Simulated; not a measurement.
Reactions of `O=C=NB(Cl)Cl`.

Gas-phase electronic energies from the program, PBE0-D4/def2-TZVP geometries. CCSD(T)/CBS adds triple-zeta CCSD(T) − MP2 to the extrapolated MP2 energy (def2 sets, frozen cores). This one scheme is used for every species, atoms too. Functionals use def2-TZVPP. B3LYP here is the variant with VWN-RPA as its local correlation; programs differ in this. Open shells (•) are unrestricted, without spin–orbit coupling. Spin–orbit coupling would lower the free atoms: a little for B, C, Cl, O. Bonds to Ge are less sure, by a few kJ/mol each and by 10 to 20 or more in all where they break to atoms, as the def2 sets lack core-valence functions. Scalar relativity is left out up to krypton. One conformer a species, not always the lowest.

```json
{"reaction": "`O=C=NB(Cl)Cl` + `O[SiH2][SiH2][GeH3]` → `ClB(Cl)[SiH2][GeH3]` + `O=C=N[SiH2]O`", "ωB97M-V (kJ/mol)": "-1", "CCSD/CBS(def2) (kJ/mol)": "-6", "B3LYP-D4 (kJ/mol)": "3", "ωB97X-V (kJ/mol)": "1", "CCSD(T)/CBS(def2) (kJ/mol)": "-5"}
{"reaction": "`O=C=NB(Cl)Cl` → `Cl[B]Cl`• + `[N]=C=O`•", "ωB97M-V (kJ/mol)": "572", "CCSD/CBS(def2) (kJ/mol)": "558", "B3LYP-D4 (kJ/mol)": "553", "ωB97X-V (kJ/mol)": "564", "CCSD(T)/CBS(def2) (kJ/mol)": "568"}
{"reaction": "`O=C=NB(Cl)Cl` + ethylene → `C=CB(Cl)Cl` + `N=C=O`", "ωB97M-V (kJ/mol)": "69", "CCSD/CBS(def2) (kJ/mol)": "68", "B3LYP-D4 (kJ/mol)": "72", "ωB97X-V (kJ/mol)": "68", "CCSD(T)/CBS(def2) (kJ/mol)": "66"}
{"reaction": "`O=C=NB(Cl)Cl` → B• + C• + 2 Cl• + N• + O•", "ωB97M-V (kJ/mol)": "2783", "CCSD/CBS(def2) (kJ/mol)": "2645", "B3LYP-D4 (kJ/mol)": "2761", "ωB97X-V (kJ/mol)": "2768", "CCSD(T)/CBS(def2) (kJ/mol)": "2730"}
{"reaction": "`O=C=NB(Cl)Cl` + H–F → `O=C=NB(F)Cl` + HCl", "ωB97M-V (kJ/mol)": "-63", "CCSD/CBS(def2) (kJ/mol)": "-59", "B3LYP-D4 (kJ/mol)": "-62", "ωB97X-V (kJ/mol)": "-63", "CCSD(T)/CBS(def2) (kJ/mol)": "-55"}
{"reaction": "`O=C=NB(Cl)Cl` + `C[SiH]1C=C1` → `CB(Cl)N=C=O` + `Cl[SiH]1C=C1`", "ωB97M-V (kJ/mol)": "-35", "CCSD/CBS(def2) (kJ/mol)": "-39", "B3LYP-D4 (kJ/mol)": "-34", "ωB97X-V (kJ/mol)": "-36", "CCSD(T)/CBS(def2) (kJ/mol)": "-37"}
{"reaction": "`O=C=NB(Cl)Cl` + CH₄ → `CB(Cl)N=C=O` + HCl", "ωB97M-V (kJ/mol)": "71", "CCSD/CBS(def2) (kJ/mol)": "67", "B3LYP-D4 (kJ/mol)": "73", "ωB97X-V (kJ/mol)": "70", "CCSD(T)/CBS(def2) (kJ/mol)": "69"}
{"reaction": "`O=C=NB(Cl)Cl` + H₂ → `ClBCl` + `N=C=O`", "ωB97M-V (kJ/mol)": "75", "CCSD/CBS(def2) (kJ/mol)": "69", "B3LYP-D4 (kJ/mol)": "80", "ωB97X-V (kJ/mol)": "73", "CCSD(T)/CBS(def2) (kJ/mol)": "73"}
{"reaction": "`O=C=NB(Cl)Cl` + H–F → `FB(Cl)Cl` + `N=C=O`", "ωB97M-V (kJ/mol)": "-41", "CCSD/CBS(def2) (kJ/mol)": "-34", "B3LYP-D4 (kJ/mol)": "-36", "ωB97X-V (kJ/mol)": "-41", "CCSD(T)/CBS(def2) (kJ/mol)": "-32"}
{"reaction": "`O=C=NB(Cl)Cl` + `C#N` → `N#CB(Cl)Cl` + `N=C=O`", "ωB97M-V (kJ/mol)": "65", "CCSD/CBS(def2) (kJ/mol)": "66", "B3LYP-D4 (kJ/mol)": "64", "ωB97X-V (kJ/mol)": "65", "CCSD(T)/CBS(def2) (kJ/mol)": "65"}
```

Largest T1 diagnostic: 0.026, for `[N]=C=O`•, so its coupled-cluster energy is less sure.

Wall times of runs on species here (2 to 12 atoms): PBE0-D4/def2-TZVPP single point (21 runs), 0.05 to 4.7 s each on 2 to 4 threads, plus one NVIDIA H100 GPU for one of the runs; B3LYP-D4/def2-TZVPP single point (21 runs), 0.1 to 12 s each on 2 to 4 threads, plus one NVIDIA H100 GPU for one of the runs; wB97X-V/def2-TZVPP single point (21 runs), 0.15 to 15 s each on 2 to 4 threads, plus one NVIDIA H100 GPU for one of the runs; B97M-V/def2-TZVPP single point (19 runs), 0.15 to 18 s each on 2 to 4 threads; PBE0-D4/def2-TZVP vibrational analysis (19 runs), 0.15 s to 3.2 min each on 2 to 4 threads; PBE0-D4/def2-TZVP relaxation (21 runs), 0.15 s to 2.7 min each on 2 to 4 threads, plus one NVIDIA H100 GPU for one of the runs. They ran on various AMD EPYC, Arm Neoverse and Intel Xeon processors (where recorded). Some hosts and some GPUs were shared, so the times are rough. The program was a development build.
